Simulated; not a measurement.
Reaction (formal exchange of groups at a B–Br bond): `CB(Cl)Br` + `[InH3]` → `C[B](Cl)[InH2]` + HBr

Calculated with an electronic-structure code (gas phase, PBE0-D4/def2-TZVP geometries, no zero-point term in ΔE). CCSD(T)/CBS is the MP2 limit (def2-TZVPP, def2-QZVPP) plus CCSD(T) − MP2 in def2-TZVPP, frozen cores. Functionals use def2-TZVPP. B3LYP here is the variant with VWN-RPA as its local correlation; programs differ in this. Elements past krypton have def2 core potentials. For Br, In outer-core shells are correlated without core-valence functions, which leaves a few kJ/mol of doubt a bond. Scalar relativity is left out up to krypton.

Task: Is it downhill or uphill in electronic energy at CCSD(T)/CBS, and by how much? (Estimate.)

Result: The calculation gave: Uphill: ΔE = +87.5 kJ/mol.

Task: What do these levels give: ωB97M-V, PBE0, B3LYP, LC-ωPBE, CCSD/def2-TZVPP, CCSD(T)/def2-TZVPP? (Best estimate.)

Result: The calculation gave: ωB97M-V 94.5, PBE0 91.4, B3LYP 90.3, LC-ωPBE 93.6, CCSD/def2-TZVPP 89.3, CCSD(T)/def2-TZVPP 89.2 kJ/mol.

Largest T1 diagnostic among the species: 0.014.

In def2-TZVPP, CCSD(T) changes the Hartree–Fock value by −12.3 kJ/mol (the triples alone add −0.1 kJ/mol) and MP2 changes it by −7.3 kJ/mol. From BLYP to BHLYP (50 % exact exchange), in def2-TZVPP and without D4, ΔE moves by +8.9 kJ/mol. At CCSD(T), def2-SVP lies +11.1 kJ/mol from the extrapolated value and def2-TZVPP +1.7 kJ/mol.

Wall-clock times of runs on species here (2 to 9 atoms): PBE0-D4/def2-TZVPP single point (4 runs), 0.5 to 4.9 s each on 2 threads; PBE0-D4/def2-TZVP vibrational analysis (4 runs), 3.5 s to 3.1 min each on 2 threads, plus one NVIDIA H100 GPU for one of the runs. The processor was AMD EPYC 7R13 (where recorded). Some hosts and some GPUs were shared, and the program was a development build.
